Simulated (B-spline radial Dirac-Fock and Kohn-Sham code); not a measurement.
# Photoelectron lines of No at 1200 eV

System: the free nobelium atom, configuration [Rn] 5f14 7s2.

Calculated with a radial atomic solver, using the independent-particle Dirac-Slater model, thresholds from Dirac-Fock. The asymmetry parameter β is from the dipole term alone. Kinetic energies are from the vacuum level.

The last column is dσ/dΩ = σ/(4π) · [1 − (β/2) P₂(cos θ)] at θ = 90° from the beam of unpolarised light.

| subshell | electrons | binding (eV) | kinetic (eV) | σ (kb) | β | dσ/dΩ (kb/sr) |
| --- | --- | --- | --- | --- | --- | --- |
| N4 (4d3/2) | 4 | 1152.6 | 47.42 | 182 | 0.39 | 15.9 |
| N5 (4d5/2) | 6 | 1078.6 | 121.4 | 333 | -0.21 | 25.1 |
| N6 (4f5/2) | 6 | 649.5 | 550.5 | 828 | 0.53 | 74.7 |
| N7 (4f7/2) | 8 | 629.2 | 570.8 | 1070 | 0.59 | 98.0 |
| O1 (5s) | 2 | 497.8 | 702.2 | 15.3 | 0.99 | 1.52 |
| O2 (5p1/2) | 2 | 409.6 | 790.4 | 10.5 | 0.49 | 0.940 |
| O3 (5p3/2) | 4 | 300.9 | 899.1 | 57.7 | 0.82 | 5.53 |
| O4 (5d3/2) | 4 | 171.0 | 1029.0 | 59.2 | 0.59 | 5.41 |
| O5 (5d5/2) | 6 | 154.8 | 1045.2 | 91.6 | 1.04 | 9.19 |
| O6 (5f5/2) | 6 | 10.21 | 1189.8 | 77.0 | 0.94 | 7.56 |
| O7 (5f7/2) | 8 | 7.95 | 1192.1 | 96.2 | 0.97 | 9.52 |
| P1 (6s) | 2 | 72.35 | 1127.7 | 3.57 | 1.16 | 0.366 |
| P2 (6p1/2) | 2 | 43.76 | 1156.2 | 2.17 | 0.82 | 0.208 |
| P3 (6p3/2) | 4 | 26.48 | 1173.5 | 8.41 | 0.98 | 0.833 |
| Q1 (7s) | 2 | 5.47 | 1194.5 | 0.262 | 1.19 | 0.0270 |

Branching ratios of the spin-orbit partners (statistical value in brackets): 4d 1.83 (1.50), 4f 1.30 (1.33), 5p 5.49 (2.00), 5d 1.55 (1.50), 5f 1.25 (1.33), 6p 3.87 (2.00).

Run: 5.9 s of CPU time on 1 thread of Intel(R) Xeon(R) 6975P-C (shared host), peak memory 0.49 GiB.
